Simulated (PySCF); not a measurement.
C3H8N (SMILES [CH2]C(C)N), doublet, geometry from GFN2-xTB.

Here is a job for PySCF.
```python
from pyscf import gto, scf, dft, solvent

mol = gto.Mole()
mol.atom = '''
    C    -0.62353845    1.28745272    0.14572848
    C    -0.01895542   -0.03717465    0.39342341
    C     1.43021444   -0.12030881   -0.07550985
    N    -0.79494498   -1.07368365   -0.32291365
    H    -0.42272115    1.79522761   -0.77993953
    H    -1.47099901    1.61285578    0.71974945
    H    -0.07895861   -0.29950011    1.45596588
    H     2.04974001    0.55918584    0.50313105
    H     1.50212398    0.15140109   -1.12652452
    H     1.79860892   -1.13472064    0.04825150
    H    -0.77592825   -0.88702140   -1.32112560
    H    -1.76357450   -1.06145809   -0.02096494
'''
mol.basis = '6-31g'
mol.spin = 1
mol.verbose = 4
mol.build()

mf = dft.UKS(mol)
mf.xc = 'pbe0'
mf = mf.ddCOSMO()
mf.with_solvent.eps = 1.8819
mf.kernel()
mf.analyze()
```

What is the computed nuclear repulsion energy (PBE0/6-31G, ddCOSMO(n-hexane) run with PySCF)?

128.0944 Eh

Estimate the total energy that PBE0/6-31G, ddCOSMO(n-hexane) returns for this input.

-173.5543 Eh

Estimate the dipole moment that PBE0/6-31G, ddCOSMO(n-hexane) returns for this input.

1.44 D

Estimate the <S^2> that PBE0/6-31G, ddCOSMO(n-hexane) returns for this input.

0.755

What number of basis functions does PBE0/6-31G, ddCOSMO(n-hexane) give?

52

These values belong to the state on which the SCF converged, which isn't shown to be the lowest.

Roughly what does it cost on one core?

roughly 24 core-seconds.
